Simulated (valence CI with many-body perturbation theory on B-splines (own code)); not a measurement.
**Sg⁷⁵⁺: calculated level list**

Method: relativistic CI+MBPT: three valence electrons over a frozen Dirac-Fock core [Ar] 3d10, radial functions for each j: 9 s, 9 p, 8 d, 6 f, 3 g, 1 h, with the one-electron correlation potential Σ1, the two-electron term Σ2, the three-electron term Σ3, Breit, model QED; selected CI, second order for the rest, scaled by the run's own slope (own B-spline code, finite nucleus).

The last digits are not significant, and no measured levels were compared; by estimate large intervals hold to a few tenths of a per cent, small ones and those within an open d or f shell to about a per cent.

Levels 1 to 33 of 33, with energies above the lowest level, (4s^2 4p1/2) J=1/2. "Leading %" is the weight of the configuration and term that name the level; weights of strongly mixed levels are sums over their largest components and can fall short, so below about 35 % the name and the second component can differ from the true leading terms, or belong to a minority configuration. In the jj column 3d3/2^4 stands for four electrons in 3d with j = 3/2. Lifetimes count E1, E2, E3, M1 and M2 decay at the calculated energies, and are blank where another channel may lead or the interval is too uncertain; long ones can be off by a factor of two.

```tsv
No.	Configuration	Term	J	E (eV)	Leading %	Leading jj	Lifetime
1	4s²4p	²P°	1/2	0.0	100	4s^2 4p1/2 (100 %)	
2	4s4p²	⁴P	1/2	192.8	48	4s 4p1/2^2 (100 %)	9.18 ps
3	4s²4p	²P°	3/2	697.5	100	4s^2 4p3/2 (100 %)	228 ps
4	4s4p²	⁴P	3/2	865.7	87	4s 4p1/2 4p3/2 (100 %)	4.94 ps
5	4s4p²	²D	5/2	880.7	65	4s 4p1/2 4p3/2 (99 %)	21.2 ps
6	4s4p²	²D	3/2	899.2	55	4s 4p1/2 4p3/2 (95 %)	92.2 fs
7	4s4p²	²P	1/2	902.2	68	4s 4p1/2 4p3/2 (100 %)	52.8 fs
8	4s²4d	²D	3/2	981.6	94	4s^2 4d3/2 (94 %)	40.5 fs
9	4p³	²P°	3/2	1090.9	46	4p1/2^2 4p3/2 (94 %)	133 fs
10	4s²4d	²D	5/2	1110.2	99	4s^2 4d5/2 (99 %)	575 fs
11	4s4p4d	⁴F°	3/2	1135.2	75	4s 4p1/2 4d3/2 (98 %)	1.26 ps
12	4s4p4d	⁴F°	5/2	1149.8	38	4s 4p1/2 4d3/2 (99 %)	8.26 ps
13	4s4p4d	⁴D°	1/2	1171.4	53	4s 4p1/2 4d3/2 (100 %)	44.3 fs
14	4s4p4d	²P°	3/2	1176.1	32	4s 4p1/2 4d3/2 (96 %)	35.8 fs
15	4s4p4d	⁴P°	5/2	1280.2	39	4s 4p1/2 4d5/2 (100 %)	596 fs
16	4s4p4d	²F°	7/2	1292.2	40	4s 4p1/2 4d5/2 (99 %)	686 fs
17	4s4p4d	²F°	5/2	1301.8	50	4s 4p1/2 4d5/2 (99 %)	622 fs
18	4s4p4d	²P°	3/2	1304.2	39	4s 4p1/2 4d5/2 (98 %)	395 fs
19	4p²4d	²D	3/2	1355.2	43	4p1/2^2 4d3/2 (99 %)	2.68 ps
20	4s²4f	²F°	5/2	1394.9	99	4s^2 4f5/2 (99 %)	910 fs
21	4s²4f	²F°	7/2	1437.6	98	4s^2 4f7/2 (98 %)	1.53 ps
22	4p²4d	²D	5/2	1498.1	36	4p1/2^2 4d5/2 (97 %)	608 fs
23	4s4p4f	⁴G	5/2	1562.4	61	4s 4p1/2 4f5/2 (94 %)	700 fs
24	4s4p²	⁴P	5/2	1569.6	54	4s 4p3/2^2 (82 %)	246 fs
25	4s4p4f	⁴G	7/2	1575.5	37	4s 4p1/2 4f5/2 (99 %)	854 fs
26	4s4p4f	⁴F	3/2	1582.6	45	4s 4p1/2 4f5/2 (94 %)	362 fs
27	4s4p4f	²D	5/2	1585.0	27	4s 4p1/2 4f5/2 (86 %)	588 fs
28	4s4p²	²S	1/2	1598.9	67	4s 4p3/2^2 (100 %)	73.7 fs
29	4s4p²	²P	3/2	1605.1	55	4s 4p3/2^2 (94 %)	37.5 fs
30	4s4p4f	⁴D	7/2	1608.5	38	4s 4p1/2 4f7/2 (100 %)	1.67 ps
31	4s4p4f	²G	9/2	1621.2	41	4s 4p1/2 4f7/2 (100 %)	1.81 ps
32	4s4p4f	²G	7/2	1625.3	44	4s 4p1/2 4f7/2 (99 %)	1.54 ps
33	4s4p4f	²D	5/2	1627.9	42	4s 4p1/2 4f7/2 (96 %)	1.21 ps
```

The ionisation energy to 4s² ¹S0 of the next ion comes out as 6570.7 eV (NIST: 6570 ± 100 eV (theoretical)). All 33 levels together are meant to be complete up to 1686.1 eV.

Run time: the run behind this took 57 s on one thread of Arm Neoverse N1. The host was shared, so the time is rough.
